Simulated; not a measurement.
# Reading a saddle point

A first-order saddle point of ZnH$_{3}$OF, singlet, PBE0-D4/def2-TZVP, with one imaginary mode of 969i cm⁻¹:

```csv
atom,x (Å),y (Å),z (Å)
Zn1,0.0497,0.1209,0.1649
F2,-0.2494,-0.8149,-1.5675
O3,-0.2838,0.1141,1.9098
H4,0.4440,0.2200,-1.5748
H5,0.8688,0.9800,-1.1323
H6,-0.8293,-0.6200,2.1999
```

Program: an electronic-structure code. Basis: def2-TZVPP and def2-QZVPP. Cores are frozen in the correlated methods. The 3s and 3p shells of Cu and Zn are frozen; filled d shells are correlated. Extrapolation: Hartree–Fock as exp(−7.88 √X), correlation as X^−2.97.

Which contacts change along the imaginary mode, and what lies on either side? (Judge from chemistry; the calculation decides.)

By the calculation: The step is ZnHOF ([OH][Zn][F]) + H₂ → ZnH₂O ([OH][ZnH]) + HF, with the molecules in contact on both sides. Shortening one way: Zn1–H5, F2–H4; lengthening the same way: Zn1–F2, H4–H5.
```tsv
pair	one side (Å)	saddle (Å)	other side (Å)
Zn1–H5	2.47	1.76	1.53
F2–H4	2.86	1.25	0.93
Zn1–F2	1.74	1.99	2.73
H4–H5	0.75	0.98	1.94
```

Which side is lower, and how far does the saddle lie above each? (To be estimated.)

Computed: The side with Zn1–F2, H4–H5 short is lower by 8.93 kcal/mol; the saddle lies 25.55 kcal/mol above it and 16.62 kcal/mol above the other (CCSD(T) at an estimated basis limit (MP2 extrapolated from triple and quadruple zeta, plus CCSD(T) − MP2 in triple zeta); electronic energies).

T1 diagnostic: at most 0.018.

Labels in which every atom is bracketed show which atoms are joined, not bond orders.

For scale, one of the runs: CCSD(T)/def2-TZVPP, 168 basis functions (an equivalent command: `dft run in.yaml --threads 4`). The run took 29 s on 4 CPU threads (shared host), with 1.4 GiB of host memory at its peak.
